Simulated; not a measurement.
Values are calculated unless marked as measured or tabulated.
The francium ion Fr3+, configuration [Hg] 6p3 7p1 (not the ground configuration). Level of theory: scalar-relativistic Kohn-Sham, AM05, spin-unpolarised, spherical densities, point nucleus (a radial shooting solver on a logarithmic mesh with Libxc functionals).

Unscreened Slater integrals over Kohn-Sham orbitals (eV).

integral     value
F0(7p,7p)   5.6484
F2(7p,7p)   3.1491
F0(7p,6p)   6.9098
F2(7p,6p)   2.1524
G0(7p,6p)  0.40123
G2(7p,6p)  0.58009
F0(7p,6s)   7.0826
G1(7p,6s)  0.74208
F0(7p,5d)   7.4010
F2(7p,5d)   1.1794
G1(7p,5d)  0.27916
G3(7p,5d)  0.28396
F0(6p,6p)   12.108
F2(6p,6p)   6.6748
F0(6p,6s)   13.102
G1(6p,6s)   8.3074
F0(6p,5d)   14.661
F2(6p,5d)   5.0269
G1(6p,5d)   1.6701
G3(6p,5d)   1.5472
F0(6s,6s)   14.537
F0(6s,5d)   17.038
G2(6s,5d)   3.2362
F0(5d,5d)   23.842
F2(5d,5d)   12.627
F4(5d,5d)   8.5484

Derived for the open shells (J is the average intra-shell exchange parameter used in DFT+U). 6p: J = F2/5 = 1.335 eV. 7p: J = F2/5 = 0.6298 eV.

Run time: the run behind this took 0.21 s of wall time on one thread (processor not recorded).
